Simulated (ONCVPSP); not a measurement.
# Scattering properties, ONCV potential for lawrencium (Lr)

ONCVPSP 4.0.1 input, shortened (lines: element, Z, core and valence counts, functional; n l f; lmax; l rc ep ncon nbas qcut; lloc lpopt rc5 dvloc0; l nproj debl; icmod fcfact rcfact), PBE, scalar-relativistic:

```
  Lr 103.00   13    4        4      upf
    1    0    2.00
    2    0    2.00
    2    1    6.00
    3    0    2.00
    3    1    6.00
    3    2   10.00
    4    0    2.00
    4    1    6.00
    4    2   10.00
    4    3   14.00
    5    0    2.00
    5    1    6.00
    5    2   10.00
    5    3   14.00
    6    0    2.00
    6    1    6.00
    7    0    2.00
    3
    0    1.70    0.00    3    6    7.60
    1    2.05    0.00    3    8    7.40
    2    1.75    0.26    4    7    5.50
    3    1.50    0.00    4    9   13.70
    4    5    1.30    6.00
    0    2    3.10
    1    2    0.80
    2    1    2.60
    3    1    2.40
    3    2.00    1.65
```

In the p channel the program set the typed energies aside and used -1.387, 0.250 Ha. In the d channel the program set the typed energies aside and used 0.050 Ha.

The phase is arctan(r·R′/R) of the radial function R(r), unwrapped; energies in Ha, scanned from -4 to 5 Ha. A pole is an energy at which the radial function vanishes at the test radius. The pseudo phase is shifted by a multiple of π to meet the all-electron one at the reference energy, and phase errors are pseudo minus all-electron; the curves can meet again beyond the range given. Levels narrower than the energy grid can be missing from the lists of poles.

```json
{"channel": "s", "radius (bohr)": "1.73", "reference energy (Ha)": "-0.42", "poles, all-electron": "-2.25", "poles, pseudo": "-2.25", "unbroken range about the reference energy with phases within 0.05 rad": "the whole range", "phase error 1 Ha above the reference energy (rad)": "-0.000"}
{"channel": "p", "radius (bohr)": "2.08", "reference energy (Ha)": "-1.39", "poles, all-electron": "-0.83", "poles, pseudo": "-0.83", "unbroken range about the reference energy with phases within 0.05 rad": "the whole range", "phase error 1 Ha above the reference energy (rad)": "-0.000"}
{"channel": "d", "radius (bohr)": "1.77", "reference energy (Ha)": "0.05", "poles, all-electron": "2.70", "poles, pseudo": "2.35", "unbroken range about the reference energy with phases within 0.05 rad": "below 2.8", "phase error 1 Ha above the reference energy (rad)": "-0.008"}
{"channel": "f", "radius (bohr)": "1.53", "reference energy (Ha)": "-0.72", "poles, all-electron": "-0.16", "poles, pseudo": "-0.14", "unbroken range about the reference energy with phases within 0.05 rad": "below 1.4", "phase error 1 Ha above the reference energy (rad)": "+0.011"}
```

Phases in the p channel:

| E (Ha) | all-electron | pseudo |
| --- | --- | --- |
| -3.98 | 1.306 | 1.306 |
| -3.50 | 1.264 | 1.264 |
| -3.02 | 1.194 | 1.194 |
| -2.54 | 1.047 | 1.047 |
| -2.06 | 0.525 | 0.525 |
| -1.58 | -1.003 | -1.003 |
| -1.10 | -1.470 | -1.470 |
| -0.62 | -1.628 | -1.628 |
| -0.14 | -1.733 | -1.733 |
| 0.34 | -1.844 | -1.844 |
| 0.82 | -2.017 | -2.017 |
| 1.30 | -2.414 | -2.416 |
| 1.78 | -3.405 | -3.413 |
| 2.26 | -4.128 | -4.135 |
| 2.74 | -4.386 | -4.391 |
| 3.22 | -4.505 | -4.511 |
| 3.70 | -4.575 | -4.581 |
| 4.18 | -4.622 | -4.629 |
| 4.66 | -4.657 | -4.667 |

The ONCVPSP run behind this took 5.7 s (wall time) on one thread (processor not recorded).
